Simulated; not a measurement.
Effect of the nuclear size on neutral nobelium, [Rn] 5f14 7s2. Method: Dirac Kohn-Sham, PBE, spin-unpolarised, spherical densities, finite nucleus; Fermi nuclear charge, rms radius 5.9 fm; computed with a radial shooting solver on a logarithmic mesh with Libxc functionals. The rms radius is varied about that value; shifts are against it.

rms radius (fm)  total energy shift (eV)  density at nucleus (e/bohr^3)  1s1/2 shift (meV)  2s1/2 shift (meV)  5p1/2 shift (meV)  6s1/2 shift (meV)  6p1/2 shift (meV)  7s1/2 shift (meV)  7p1/2 (empty) shift (meV)
5.0908                              -250                      1.613e+07             -93500             -17600              -32.9              -61.3              -1.21              -2.30                       1.66
5.6452                             -79.7                      1.496e+07             -29800              -5610              -10.5              -19.5             -0.390             -0.733                      0.528
5.8989                                 0                      1.449e+07              0.000              0.000              0.000              0.000              0.000              0.000                      0.000
6.2292                               105                      1.393e+07              39300               7410               13.9               25.7              0.522              0.967                     -0.696
6.6835                               252                      1.323e+07              94300              17800               33.4               61.7               1.27               2.32                      -1.67

Slopes of the eigenvalues against <r^2> in GHz/fm^2, as finite differences over the two radii next to the reference (eigenvalue slopes, not the field-shift constants of lines): 1s1/2 2410000, 2s1/2 454000, 5p1/2 850, 6s1/2 1580, 6p1/2 31.8, 7s1/2 59.3, 7p1/2 (empty) -42.7.

Time and hardware: 5 timed runs behind this needed 0.19 to 0.21 s of wall time each (median 0.19 s), on one thread (processor not recorded).
